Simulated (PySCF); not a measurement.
**How methods differ on the excitation energy of Np**

Np [Rn] 5f4 6d1 7s2 (high-spin determinant) → Np [Rn] 5f3 6d2 7s2 (high-spin determinant), as a difference of total energies. All numbers are calculated (PySCF 2.14, the spin-free X2C one-electron Hamiltonian (Gaussian nucleus), in cc-pVDZ-X2C (9s8p6d4f1g, 100 functions)). Correlated levels: valence: [Xe] 4f14 5d10 frozen; valence and next inner shell: [Kr] 4d10 4f14 frozen. The calculations carry no spin-orbit coupling.

```json
{"method": "UHF", "excitation energy (cm⁻¹)": "14954"}
{"method": "LDA", "excitation energy (cm⁻¹)": "27783"}
{"method": "PBE0", "excitation energy (cm⁻¹)": "24712"}
{"method": "r2SCAN", "excitation energy (cm⁻¹)": "26067"}
{"method": "MP2 (valence)", "excitation energy (cm⁻¹)": "19655"}
{"method": "SCS-MP2 (valence)", "excitation energy (cm⁻¹)": "17711"}
{"method": "MP2 (valence and next inner shell)", "excitation energy (cm⁻¹)": "19602"}
{"method": "SCS-MP2 (valence and next inner shell)", "excitation energy (cm⁻¹)": "17755"}
```

A first-order spin-orbit estimate (lowest level to lowest level, LS coupling) adds -0.246 eV.

One determinant can mix LS terms or lose the atom's symmetry, so its energy needn't be that of a pure term.
